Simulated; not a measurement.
`C[Si](C)(C)C#Cc1ccc(-c2ccc(-c3ccc(C#C[Si](C)(C)C)o3)o2)o1`, 51 atoms. Hardware: 2 threads of AMD EPYC 7R13 on a shared host and a share (18 GiB) of an NVIDIA H100 80GB HBM3.

Single mean-field runs in def2-SVP, def2-TZVP are fitted with def2-universal-jkfit.

(1) How many basis functions does each of these runs have, and roughly what does it cost? PBE0-D4/def2-TZVP, charge 1 doublet at the geometry of the charge 0 singlet, energy; PBE-D4/def2-TZVP, charge 0 singlet, energy and forces, from earlier orbitals; PBE-D4/def2-TZVP, charge 0 triplet at the geometry of the charge 0 singlet, energy, from earlier orbitals; r2SCAN-D4/def2-TZVP, charge 0 singlet, energy and forces, from earlier orbitals; PBE0-D4/def2-SVP, charge 0 singlet, energy, from earlier orbitals; PBE0-D4/def2-TZVP, charge 0 singlet, energy, from earlier orbitals; PBE-D4/def2-SVP, charge 0 singlet, energy, from earlier orbitals; PBE-D4/def2-SVP, charge 0 singlet, relaxation, 6 steps; PBE0-D4/def2-TZVP, charge -1 doublet at the geometry of the charge 0 singlet, energy; PBE-D4/def2-TZVP, charge -1 doublet at the geometry of the charge 0 singlet, energy, from earlier orbitals; PBE-D4/def2-TZVP, charge 1 doublet at the geometry of the charge 0 singlet, energy, from earlier orbitals; PBE0-D4/def2-TZVP, charge 0 triplet at the geometry of the charge 0 singlet, energy.

Results:

(1) Other jobs shared the machine, so times can vary by a factor of up to 3. A dash marks memory too small to be measured apart from the calling script's.

```json
{"run": "PBE-D4/def2-SVP, charge 0 singlet, energy, from earlier orbitals", "functions": "506", "fitting or Cholesky vectors": "2569", "wall time": "3.5 s", "peak host memory (GiB)": "–"}
{"run": "PBE0-D4/def2-SVP, charge 0 singlet, energy, from earlier orbitals", "functions": "506", "fitting or Cholesky vectors": "2569", "wall time": "3.8 s", "peak host memory (GiB)": "–"}
{"run": "PBE0-D4/def2-TZVP, charge 0 singlet, energy, from earlier orbitals", "functions": "993", "fitting or Cholesky vectors": "2569", "wall time": "4.5 s", "peak host memory (GiB)": "–"}
{"run": "PBE-D4/def2-TZVP, charge 0 singlet, energy and forces, from earlier orbitals", "functions": "993", "fitting or Cholesky vectors": "2569", "wall time": "7 s", "peak host memory (GiB)": "–"}
{"run": "PBE-D4/def2-TZVP, charge -1 doublet at the geometry of the charge 0 singlet, energy, from earlier orbitals", "functions": "993", "fitting or Cholesky vectors": "2569", "wall time": "8.5 s", "peak host memory (GiB)": "–"}
{"run": "PBE-D4/def2-TZVP, charge 1 doublet at the geometry of the charge 0 singlet, energy, from earlier orbitals", "functions": "993", "fitting or Cholesky vectors": "2569", "wall time": "8.5 s", "peak host memory (GiB)": "–"}
{"run": "r2SCAN-D4/def2-TZVP, charge 0 singlet, energy and forces, from earlier orbitals", "functions": "993", "fitting or Cholesky vectors": "2569", "wall time": "8.5 s", "peak host memory (GiB)": "–"}
{"run": "PBE-D4/def2-TZVP, charge 0 triplet at the geometry of the charge 0 singlet, energy, from earlier orbitals", "functions": "993", "fitting or Cholesky vectors": "2569", "wall time": "9 s", "peak host memory (GiB)": "–"}
{"run": "PBE0-D4/def2-TZVP, charge -1 doublet at the geometry of the charge 0 singlet, energy", "functions": "993", "fitting or Cholesky vectors": "2569", "wall time": "11 s", "peak host memory (GiB)": "1.6"}
{"run": "PBE0-D4/def2-TZVP, charge 0 triplet at the geometry of the charge 0 singlet, energy", "functions": "993", "fitting or Cholesky vectors": "2569", "wall time": "13 s", "peak host memory (GiB)": "1.7"}
{"run": "PBE0-D4/def2-TZVP, charge 1 doublet at the geometry of the charge 0 singlet, energy", "functions": "993", "fitting or Cholesky vectors": "2569", "wall time": "15 s", "peak host memory (GiB)": "1.6"}
{"run": "PBE-D4/def2-SVP, charge 0 singlet, relaxation, 6 steps", "functions": "506", "fitting or Cholesky vectors": "2569", "wall time": "17 s", "peak host memory (GiB)": "–"}
```
